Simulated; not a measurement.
Geometry (Å), basis def2-QZVPP:
```xyz
1

Na     0.00000     0.00000     0.00000
```

Output of a run of the program:

```
Functional definition: PBE0
integrals: 0.01 GiB planned
343 factors; their error is unknown
mean field: 0.13 GiB planned
mean field evaluation 1: about -4413.1733 eV, gradient 1.4e0 eV
mean field evaluation 2: about -4413.1823 eV, gradient 8.0e-1 eV
mean field evaluation 4: about -4413.2115 eV, gradient 8.7e-2 eV
mean field evaluation 8: about -4413.2116 eV, gradient 2.7e-5 eV
mean field evaluation 16: about -4413.1840 eV, gradient 6.2e-2 eV
mean field evaluation 32: about -4413.2116 eV, gradient 2.5e-5 eV
mean field -4413.21162466 eV, -162.1825358239 hartree, gradient 2.5e-5 eV, S^2 0.750034; 2 other end points of the search recorded, 0 dependent functions left out
reference -4413.21165544 eV, -162.1825369553 hartree; 6, 5 occupied and 52, 53 virtual orbitals, 343 factors
Total energy: -4413.21165544 eV, -162.1825369553 hartree
```

Q: Write an input that produces this run.

A: One answer among several that fit: 
```yaml
crystal:
  periodic: [false, false, false]
  atoms:
    - {symbol: Na, position_ang: [0.00000000, 0.00000000, 0.00000000]}
basis:
  gaussian:
    orbitals: def2-QZVPP.json
hamiltonian:
  xc: {name: PBE0}
magnetization: {spin_polarized: true, initial_magnetization: 1}
scf: {lower_state_search: full}
``` A basis named .json is the Basis Set Exchange file of that set.

Keys are those of the program.
